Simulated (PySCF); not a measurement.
Compound: C7H11NO.
SMILES with atom numbers: `[NH2:1][C:2](=[O:3])[C@@H:4]1[CH2:5][CH:6]=[CH:7][CH2:8][CH2:9]1` (hydrogens: H10, H11 on N1; H12 on C4; H13, H14 on C5; H15 on C6; H16 on C7; H17, H18 on C8; H19, H20 on C9)

Level of theory: PBE0-D3(BJ)/def2-SVP geometry optimisation, gas phase in PySCF.

Q: List the bond lengths, angles and torsions at this level.

A: 
| bond | length (Å) |
| --- | --- |
| N1–C2 | 1.359 |
| C2=O3 | 1.214 |
| C2–C4 | 1.523 |
| C4–C5 | 1.524 |
| C5–C6 | 1.497 |
| C6=C7 | 1.338 |
| C7–C8 | 1.500 |
| C8–C9 | 1.523 |
| C4–C9 | 1.535 |
| N1–H10 | 1.011 |
| N1–H11 | 1.009 |
| C4–H12 | 1.105 |
| C5–H13 | 1.104 |
| C5–H14 | 1.103 |
| C6–H15 | 1.095 |
| C7–H16 | 1.095 |
| C8–H17 | 1.107 |
| C8–H18 | 1.103 |
| C9–H19 | 1.102 |
| C9–H20 | 1.103 |

A selection of angles:
| angle | degrees |
| --- | --- |
| C2–N1–H10 | 118.4 |
| C2–N1–H11 | 122.3 |
| H10–N1–H11 | 119.2 |
| N1–C2–O3 | 122.4 |
| N1–C2–C4 | 114.7 |
| O3–C2–C4 | 122.9 |
| C2–C4–C5 | 110.9 |
| C2–C4–C9 | 109.7 |
| C2–C4–H12 | 108.9 |
| C5–C4–C9 | 110.3 |
| C5–C4–H12 | 109.1 |
| C9–C4–H12 | 107.9 |
| C4–C5–C6 | 112.6 |
| C4–C5–H13 | 108.3 |
| C4–C5–H14 | 109.9 |
| C6–C5–H13 | 110.9 |
| C6–C5–H14 | 109.9 |
| H13–C5–H14 | 105.0 |
| C5–C6–C7 | 123.8 |
| C5–C6–H15 | 117.0 |
| C7–C6–H15 | 119.2 |
| C6–C7–C8 | 122.9 |
| C6–C7–H16 | 119.5 |
| C8–C7–H16 | 117.6 |
| C7–C8–C9 | 111.9 |
| C7–C8–H17 | 109.5 |
| C7–C8–H18 | 109.9 |
| C9–C8–H17 | 110.3 |
| C9–C8–H18 | 109.9 |
| H17–C8–H18 | 105.1 |
| C8–C9–H19 | 110.6 |
| C8–C9–H20 | 109.8 |
| C4–C9–C8 | 111.1 |
| C4–C9–H19 | 110.5 |
| C4–C9–H20 | 108.0 |
| H19–C9–H20 | 106.7 |

Torsions: N1–C2–C4–C5 -152° (antiperiplanar); C2–C4–C5–C6 -165° (antiperiplanar); C4–C5–C6–C7 13° (synperiplanar); C5–C6–C7–C8 2° (synperiplanar); C6–C7–C8–C9 15° (synperiplanar); C7–C8–C9–C4 -46° (synclinal); C2–C4–C9–C8 -177° (antiperiplanar).

N1 (amide nitrogen) is planar (angles 122.3°, 119.2° and 118.4°, sum 360.0°, 0.01 Å off the plane of its three neighbours). The C–C distances run from 1.338 Å (C6=C7, drawn double) to 1.535 Å (C4–C9, drawn single), a spread of 0.197 Å. Of the pairs four or more bonds apart, O3···H13 is among the closest relative to their van der Waals radii: 2.42 Å, 89 % of the sum of Bondi's values. The 6-membered ring C4–C5–C6–C7–C8–C9 has internal angles of 110.3° to 123.8° (sum 693°, against 720° for a flat polygon); it is puckered, 0.20 Å rms from its mean plane, widest ring torsion 61°.

Point group: C1 (no symmetry element, even within 0.4 Å). Not checked by PBE0-D3(BJ)/def2-SVP frequencies. The numbers are those of one conformer (H–N1–C2–O3 2° and 180°, N1–C2–C4–C5 -152°, C2–C4–C5–C6 -165°, C4–C5–C6–C7 13°, C6–C7–C8–C9 15°, C7–C8–C9–C4 -46°).

Cost: about 3 min of CPU time on one thread; the machine was shared, so the figure is rough. That covers the optimisation of the geometry.
